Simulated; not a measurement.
The numbers below are computed, except where a source is named.
Minus the highest occupied eigenvalue as an estimate of the ionisation energy, Ra40+ to Ra59+. The LB94 potential has the -1/r tail that LDA and GGA lack but no energy functional. Level of theory: Dirac Kohn-Sham, LB94 model potential, spin-unpolarised, spherical densities, finite nucleus; open shells fill j = l - 1/2 first; Fermi nuclear charge, rms radius 5.7211 fm (a radial shooting solver on a logarithmic mesh with Libxc functionals).

species      configuration   HOMO  -e(HOMO) (eV)  <r> (bohr)  IE, NIST (eV)       kind
Ra40+        [Kr] 4d10 4f2  4f5/2         1793.8       0.321           1820     theory
Ra41+        [Kr] 4d10 4f1  4f5/2         1864.8       0.318           1880     theory
Ra42+            [Kr] 4d10  4d5/2         2203.4       0.345           2208     theory
Ra43+             [Kr] 4d9  4d5/2         2270.1       0.342           2271     theory
Ra44+             [Kr] 4d8  4d5/2         2337.5       0.340           2338     theory
Ra45+             [Kr] 4d7  4d5/2         2405.4       0.338           2409     theory
Ra46+             [Kr] 4d6  4d5/2         2474.0       0.336           2477     theory
Ra47+             [Kr] 4d5  4d5/2         2543.3       0.334           2544     theory
Ra48+             [Kr] 4d4  4d3/2         2661.2       0.325           2662     theory
Ra49+             [Kr] 4d3  4d3/2         2733.0       0.322           2731     theory
Ra50+             [Kr] 4d2  4d3/2         2805.6       0.320           2806     theory
Ra51+             [Kr] 4d1  4d3/2         2878.7       0.318           2876     theory
Ra52+                 [Kr]  4p3/2         3160.7       0.331           3155     theory
Ra53+    [Ar] 3d10 4s2 4p5  4p3/2         3232.1       0.329           3224     theory
Ra54+    [Ar] 3d10 4s2 4p4  4p3/2         3304.0       0.327           3298     theory
Ra55+    [Ar] 3d10 4s2 4p3  4p3/2         3376.5       0.326           3368     theory
Ra56+    [Ar] 3d10 4s2 4p2  4p1/2         3703.7       0.301           3682     theory
Ra57+    [Ar] 3d10 4s2 4p1  4p1/2         3782.6       0.299           3762     theory
Ra58+        [Ar] 3d10 4s2  4s1/2         3991.7       0.304           3959     theory
Ra59+        [Ar] 3d10 4s1  4s1/2         4070.9       0.302           4040  semi-emp.

Reference values: NIST Atomic Spectra Database (exp. = measured, semi-emp. = semi-empirical, theory = theoretical value adopted there). Spin polarisation and multiplet splitting are left out.

Beside tabulated values, note that spin-unpolarised runs miss the spin-polarisation part of the exchange energy of open shells.

Run times: 20 timed runs behind this needed 0.09 to 0.15 s of wall time each (median 0.11 s), on one thread (processor not recorded).
